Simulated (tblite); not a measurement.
Compound: C₆H₁₅ClOSi.
Atom-mapped SMILES: `[CH3:1][CH2:2][CH2:3][Si@@H:4]([Cl:5])[C@@H:6]([CH3:7])[O:8][CH3:9]` (hydrogens: H10, H11, H12 on C1; H13, H14 on C2; H15, H16 on C3; H17 on Si4; H18 on C6; H19, H20, H21 on C7; H22, H23, H24 on C9)

Computed with GFN2-xTB (tblite), gas phase: L-BFGS steps from a force-field or distance-geometry start until the largest atomic force falls under 0.01 eV/Å.

Geometry at step 25:
```
atom  x, y, z in Å
C1      3.2758    0.3781   -0.4329
C2      2.6757   -0.5816    0.5985
C3      1.1716   -0.3886    0.8172
Si4     0.1153   -0.6143   -0.7390
Cl5     0.3814   -2.5376   -1.3563
C6     -1.7466   -0.2576   -0.4387
C7     -2.4785   -1.2116    0.5052
O8     -1.7677    1.0621    0.1365
C9     -2.4026    2.0606   -0.6136
H10     3.3528   -0.0854   -1.4130
H11     2.6715    1.2751   -0.5354
H12     4.2756    0.6915   -0.1415
H13     2.8715   -1.6083    0.2875
H14     3.1791   -0.4368    1.5564
H15     1.0025    0.6081    1.2192
H16     0.8464   -1.0893    1.5896
H17     0.5220    0.2933   -1.8109
H18    -2.2724   -0.2461   -1.4008
H19    -3.5539   -1.1840    0.3377
H20    -2.2886   -0.9044    1.5312
H21    -2.1396   -2.2357    0.3706
H22    -2.3216    2.9761   -0.0238
H23    -3.4670    1.8410   -0.7813
H24    -1.9143    2.2153   -1.5879
```

Problem. What forces act on the atoms?

Solution. 
| atom | Fx (eV/Å) | Fy (eV/Å) | Fz (eV/Å) |
| --- | --- | --- | --- |
| C1 | 0.030 | 0.042 | -0.021 |
| C2 | 0.060 | 0.044 | -0.022 |
| C3 | 0.072 | 0.050 | 0.034 |
| Si4 | 0.003 | -0.152 | -0.034 |
| Cl5 | -0.061 | 0.080 | -0.049 |
| C6 | -0.087 | 0.022 | 0.074 |
| C7 | -0.038 | -0.036 | 0.030 |
| O8 | 0.047 | 0.058 | -0.100 |
| C9 | -0.022 | 0.001 | -0.029 |
| H10 | -0.098 | -0.034 | 0.001 |
| H11 | -0.045 | 0.020 | 0.082 |
| H12 | 0.029 | -0.070 | 0.028 |
| H13 | -0.033 | -0.032 | -0.002 |
| H14 | -0.003 | 0.023 | 0.040 |
| H15 | -0.013 | 0.093 | 0.044 |
| H16 | -0.015 | -0.021 | 0.001 |
| H17 | 0.030 | 0.012 | -0.099 |
| H18 | 0.016 | 0.044 | 0.009 |
| H19 | -0.002 | 0.038 | 0.021 |
| H20 | 0.065 | -0.050 | -0.025 |
| H21 | 0.014 | 0.011 | -0.031 |
| H22 | 0.002 | -0.061 | -0.064 |
| H23 | 0.097 | -0.042 | 0.008 |
| H24 | -0.050 | -0.041 | 0.105 |

The largest, 0.16 eV/Å, acts on Si4; the rms over all components is 0.051 eV/Å. The forces sum to zero within rounding, as they must for an isolated molecule in no field.

Problem. Give the force on Si4 in Eh/bohr and in nN.

Solution. 0.156 eV/Å ÷ 51.422 = 0.00303 Eh/bohr, and 0.156 eV/Å × 1.602 = 0.25 nN.

Problem. How far is this geometry from the end of the optimisation?

Solution. 0.177 eV above it, and 0.547 Å rms away after alignment. The bonds farthest from their final lengths, with half the difference of the two atoms' forces along the bond (positive lengthens):

```
   bond  now (Å)  final (Å)  force along bond (eV/Å)
  C6–O8    1.440      1.423                    -0.02
  C1–C2    1.531      1.522                    -0.01
 C3–Si4    1.894      1.903                    +0.06
 C6–H18    1.096      1.102                     0.00
Si4–Cl5    2.037      2.032                    -0.11
 C9–H23    1.100      1.095                    -0.06
```

The angle farthest from its final value is C7–C6–O8, 108.6° against 113.1°.

What follows is the cost of the whole relaxation. Time: 1.6 s. Hardware: Arm Neoverse V2, one thread, shared host with 96 logical CPUs at a one-minute load of 44.
